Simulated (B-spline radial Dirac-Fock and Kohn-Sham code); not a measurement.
Photoemission from Bh³⁺ at Mg Kα (1253.6 eV), detector at θ = 54.7°, φ = 180°

System: bohrium as Bh³⁺, 1s2 2s2 2p6 3s2 3p6 3d10 4s2 4p6 4d10 4f14 5s2 5p6 5d10 5f14 6s2 6p6 6d4 (predicted ground configuration). Calculated with a radial B-spline solver, using Dirac-Hartree-Slater photoionisation with a Latter tail; cross sections with all multipoles, angular parameters from the dipole term and its interference with E2. Thresholds are orbital energies of the model. For linearly polarised light dσ/dΩ = σ/(4π) [1 + β P₂(cos θ) + (δ + γ cos²θ) sin θ cos φ], with θ from the polarisation vector and φ the angle between the beam and the projection of the electron momentum on the plane normal to the polarisation. The dipole factor is 1 + βP₂ and the non-dipole term is the rest of the bracket. Open shells are filled statistically over j.

```
subshell  threshold (eV)  σ (kb)     β      γ       δ  dipole factor  non-dipole term  dσ/dΩ (kb/sr)
   4f5/2           866.8     935  0.41  -0.07  -0.010          1.000           +0.026           76.4
   4f7/2           838.6    1210  0.46  -0.07  -0.008          1.000           +0.027           99.0
      5s           651.3    14.5  0.52   0.56   0.018          1.000           -0.167          0.963
   5p1/2           557.2    9.12  0.13   0.44   0.050          1.000           -0.161          0.609
   5p3/2           399.4    59.1  0.65   0.33   0.044          1.001           -0.126           4.11
   5d3/2           260.9    63.2  0.44   0.25   0.044          1.000           -0.103           4.52
   5d5/2           237.8     100  0.99   0.27   0.021          1.001           -0.091           7.25
   5f5/2           77.57     106  0.91  -0.03   0.010          1.001            0.000           8.44
   5f7/2           73.19     135  0.95  -0.04   0.014          1.001           +0.001           10.8
      6s           134.1    3.99  0.80   0.65   0.010          1.001           -0.185          0.259
   6p1/2           102.4    2.34  0.50   0.75  -0.005          1.000           -0.200          0.149
   6p3/2           72.65    11.4  0.84   0.36   0.017          1.001           -0.113          0.803
   6d3/2           36.85    2.88  0.61   0.24   0.017          1.001           -0.080          0.211
   6d5/2           34.43    4.27  1.12   0.23   0.006          1.001           -0.068          0.317
```
